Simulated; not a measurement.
`B[CH2][AlH2]` + `O=CN[SiH3]` → `O=C[N]([AlH2])[SiH3]` + `BC`  (ligand exchange at the Al–C bond)

Program: an electronic-structure code. Geometries: PBE0-D4/def2-TZVP. ΔE: electronic, gas phase. CCSD(T)/CBS adds triple-zeta CCSD(T) − MP2 to the extrapolated MP2 energy (def2 sets, frozen cores). This one scheme is used for every species. DFT in def2-TZVPP. Each species was taken in one conformer, which may not be the lowest.

```json
{"species": "`B[CH2][AlH2]`", "PBE-D4 energy (Eh)": "-308.74620"}
{"species": "`O=CN[SiH3]`", "PBE-D4 energy (Eh)": "-460.34692"}
{"species": "`O=C[N]([AlH2])[SiH3]`", "PBE-D4 energy (Eh)": "-703.26096"}
{"species": "`BC`", "PBE-D4 energy (Eh)": "-65.84988"}
```

Problem. Work out ΔE.

Solution. ΔE = (-703.26096) + (-65.84988) − (-308.74620) − (-460.34692) = -0.01772 Eh = -11.1 kcal/mol. CCSD(T)/CBS gives -13.9 kcal/mol.

Largest T1 diagnostic among the species: 0.015.

From PBE to PBE0 (25 % exact exchange), in def2-TZVPP and without D4, ΔE moves by −0.9 kcal/mol. The D4 term adds −1.1 kcal/mol with B3LYP and −0.6 kcal/mol with PBE0; it sums over pairs of atoms, weighted by their polarisabilities, and B3LYP, whose exchange is more repulsive, gets the larger term. In def2-TZVPP, CCSD(T) changes the Hartree–Fock value by +1.3 kcal/mol (the triples alone add +0.2 kcal/mol) and MP2 changes it by +1.0 kcal/mol.

B3LYP here is the variant with VWN-RPA as its local correlation; programs differ in this.

Wall-clock times of runs on species here (7 to 11 atoms): PBE-D4/def2-TZVPP single point (4 runs), 1.5 to 2.8 s each on 2 to 4 threads; PBE0-D4/def2-TZVP vibrational analysis (3 runs), 38 s to 1.8 min each on 2 threads. They ran on Arm Neoverse V1 or Arm Neoverse V2 (where recorded). Some hosts were shared with other jobs. The program was a development build.
